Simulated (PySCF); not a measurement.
Predicted microwave data (PySCF, PBE0-D3(BJ)/def2-SVP geometry optimisation, gas phase) for one isomer of C3H6BrFSi:

| Quantity | Value |
| --- | --- |
| Rotational constants | A = 2383, B = 1134, C = 820.7 MHz |
| Dipole components | \|μa\| = 1.88 D, \|μb\| = 0.34 D, \|μc\| = 0.06 D |
| Inertial defect | -41.81 u·Å² |
| κ | -0.60 |

**Question.** Which candidate fits, each taken in the one conformer that was computed?
A. `[F:1][Si@@H:2]([Br:3])[CH:4]1[CH2:5][CH2:6]1` with F1–Si2–C4–C5 90°
B. `[CH3:1]/[C:2]([F:3])=[CH:4]/[SiH2:5][Br:6]` with C2–C4–Si5–Br6 177°
C. `[CH2:1]=[CH:2][CH2:3][Si@@H:4]([F:5])[Br:6]` with C1–C2–C3–Si4 -102°, C2–C3–Si4–F5 -179°

**Answer.** C. It is C=CC[Si@@H](F)Br, an asymmetric top, point group C1. The candidates at the same level (rigid rotor, commonest isotopes):

| SMILES | A (MHz) | B (MHz) | C (MHz) | μa (D) | μb (D) | μc (D) | Δ (u·Å²) | point group | rotor |
| --- | --- | --- | --- | --- | --- | --- | --- | --- | --- |
| C/C(F)=C/[SiH2]Br | 6158 | 625.2 | 573.6 | 2.69 | 1.27 | 0.05 | -9.33 | near Cs | near-prolate asymmetric top |
| C=CC[Si@@H](F)Br | 2383 | 1134 | 820.7 | 1.88 | 0.34 | 0.06 | -41.81 | C1 | asymmetric top |
| F[Si@@H](Br)C1CC1 | 3075 | 1073 | 839.0 | 2.27 | 1.32 | 0.17 | -33.10 | C1 | asymmetric top |

`C/C(F)=C/[SiH2]Br` has A 158 % too high; `F[Si@@H](Br)C1CC1` has A 29 % too high. No structure here is proved a minimum.

Cost: 3 timed runs behind this (PBE0-D3(BJ)/def2-SVP geometry optimisation; inputs of 12 atoms) needed 68 s to 2.2 min of wall time each, on one thread of Arm Neoverse V1. The hosts were shared, so the times are rough.
